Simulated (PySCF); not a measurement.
Isomers of C6H12BNO. Computed with TDDFT wB97X-D/def2-SVPD, vertical, gas phase, core orbitals frozen in the response (PySCF). Geometries: PBE0-D3(BJ)/def2-SVP; one conformer of each isolated species. Triplets are in the Tamm–Dancoff approximation.

Question: Rank by computed lowest singlet excitation energy, highest first.
A. `C/C=C/N(C=O)B(C)C`
B. `C[NH2+][B@H-](C)C1=CC=CO1`
C. `C[O+](C)[B@H-](C#N)C1CC1`
D. `CC#CC[C@@H](C)OBN`
E. `[BH3-][O+]1C[C@@H](C)C[C@H]1C#N`
F. `C/C=C\N(C=O)B(C)C`

Answer: E (7.17 eV), C (6.87 eV), D (6.50 eV), B (5.89 eV), F (5.15 eV), A (5.03 eV).

| SMILES | S1 (eV) | first f ≥ 0.01 (nm) | T1 (eV) | HOMO (eV) | gap (eV) | α (au) | S1 mainly |
| --- | --- | --- | --- | --- | --- | --- | --- |
| [BH3-][O+]1C[C@@H](C)C[C@H]1C#N | 7.17 | 159 | 6.22 | -9.99 | 11.37 | 93.0 | H→L (78%) |
| C[O+](C)[B@H-](C#N)C1CC1 | 6.87 | 156 | 6.12 | -9.83 | 11.58 | 92.9 | H→L+1 (43%) |
| CC#CC[C@@H](C)OBN | 6.50 | 178 | 5.43 | -8.97 | 10.91 | 98.2 | H-1→L+3 (31%) |
| C[NH2+][B@H-](C)c1ccco1 | 5.89 | 210 | 3.99 | -7.68 | 9.37 | 98.5 | H→L (44%) |
| C/C=C\N(C=O)B(C)C | 5.15 | 210 | 4.34 | -9.03 | 10.10 | 97.9 | H-1→L (75%) |
| C/C=C/N(C=O)B(C)C | 5.03 | 214 | 4.24 | -8.94 | 10.02 | 100.1 | H-1→L (77%) |

H and L stand for HOMO and LUMO.

- `[BH3-][O+]1C[C@@H](C)C[C@H]1C#N`: Löwdin shares by element: HOMO hydrogen 37% or more, boron 37%, oxygen 14%; LUMO carbon 36% or more, nitrogen 26%, oxygen 9% (atoms not listed hold the other 28%).
- `C[O+](C)[B@H-](C#N)C1CC1`: Löwdin shares by element: HOMO carbon 53% or more, boron 12% (atoms not listed hold the other 35%); LUMO carbon 30% or more, boron 12%, hydrogen 9% or more (atoms not listed hold the other 49%).
- `CC#CC[C@@H](C)OBN`: Löwdin shares by element: HOMO carbon 50% or more, nitrogen 14%, oxygen 8% (atoms not listed hold the other 28%); LUMO boron 36%, hydrogen 15% or more, carbon 11% or more (atoms not listed hold the other 38%).
- `C[NH2+][B@H-](C)c1ccco1`: Löwdin shares by element: HOMO carbon 79% or more (atoms not listed hold the other 21%); LUMO hydrogen 24% or more, boron 20%, carbon 16% or more (atoms not listed hold the other 39%).
- `C/C=C\N(C=O)B(C)C`: Löwdin shares by element: HOMO carbon 66% or more, nitrogen 13% (atoms not listed hold the other 21%); LUMO boron 26%, carbon 19% or more, oxygen 17%, nitrogen 10% (atoms not listed hold the other 29%).
- `C/C=C/N(C=O)B(C)C`: Löwdin shares by element: HOMO carbon 50% or more, nitrogen 20%, oxygen 8% (atoms not listed hold the other 23%); LUMO boron 22%, carbon 22% or more, oxygen 16%, nitrogen 12% (atoms not listed hold the other 28%).

Time and hardware: 6 timed runs behind this (TDDFT wB97X-D/def2-SVPD; inputs of 21 atoms) took 3.3 to 15 min of wall time each (median 8 min), on one thread of various Arm Neoverse processors. The hosts were shared with other jobs, which can slow a run.
